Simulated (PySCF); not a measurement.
Isomers of C4H4Se. The calculation used PBE0-D3(BJ)/def2-SVP geometry optimisation, gas phase in PySCF 2.14.0. Energies are electronic, without zero-point or thermal terms, for one conformer each. No frequencies were run at this level. Point groups hold within 0.08 Å.

Problem. Order them by energy at this level, lowest first, and give relative energies in kcal/mol.
A. selenophene, `c1cc[se]c1`
B. `C#CC(C)=[Se]`

Solution. A (0.0), B (50.2).

As drawn, the lower has an aromatic ring, which the higher lacks; the higher has a C≡C bond, which the lower lacks.

```
      SMILES       E (Eh)  E rel (kcal/mol)  dipole (D)  point group     A, B, C (MHz)
  c1cc[se]c1  -2555.49578               0.0        0.27          C2v  7617, 3396, 2349
C#CC(C)=[Se]  -2555.41573              50.2        2.36           Cs  5702, 2083, 1541
```

***

Isomers of C5H2O. Level of theory: PBE0-D3(BJ)/def2-SVP geometry optimisation, gas phase (PySCF 2.14.0). One conformer each; no zero-point energy, no entropy. No frequencies were run at this level. Point groups hold within 0.08 Å.

Question: Rank from lowest to highest electronic energy at this level (kJ/mol).
A. `C#CC#CC=O`
B. `c1(c(C#C)c1)=O`

Answer: A (0.0), B (0.7).

As drawn, the higher has a three-membered ring, which the lower lacks. Neighbours about 10 kJ/mol apart or less (C#CC#CC=O and C#Cc1cc1=O) can change places with a better method, another conformer or zero-point energy.

| SMILES | E (Eh) | E rel (kJ/mol) | dipole (D) | point group | A, B, C (MHz) |
| --- | --- | --- | --- | --- | --- |
| C#CC#CC=O | -266.29482 | 0.0 | 3.22 | Cs | 55026, 1333, 1302 |
| C#Cc1cc1=O | -266.29457 | 0.7 | 4.05 | Cs | 12461, 2224, 1887 |

***

These 3 structures share the formula C6H3N. Method: PBE0-D3(BJ)/def2-SVP geometry optimisation, gas phase (PySCF). One conformer each; no zero-point energy, no entropy. No frequencies were run at this level. Point groups hold within 0.08 Å.

Question: Rank from lowest to highest electronic energy at this level (kcal/mol).
A. `C#CCC#CC#N`
B. `C=C=CC#CC#N`
C. `CC#CC#CC#N` (methylcyanodiacetylene)

Answer: C (0.0), B (6.1), A (16.6).

| SMILES | E (Eh) | E rel (kcal/mol) | dipole (D) | point group | A, B, C (MHz) |
| --- | --- | --- | --- | --- | --- |
| CC#CC#CC#N | -284.50785 | 0.0 | 6.34 | C3v | 157736, 774.6, 774.6 |
| C=C=CC#CC#N | -284.49812 | 6.1 | 5.54 | Cs | 15404, 947.1, 897.9 |
| C#CCC#CC#N | -284.48143 | 16.6 | 4.69 | Cs | 11664, 1011, 935.7 |

Timing: 7 timed runs behind this (PBE0-D3(BJ)/def2-SVP geometry optimisation; inputs of 8 to 10 atoms) took 8.6 to 46 s of wall time each (median 23 s), on one thread of Arm Neoverse V2 or Intel Xeon Platinum 8488C (where recorded). Some hosts were shared, so the times are rough.
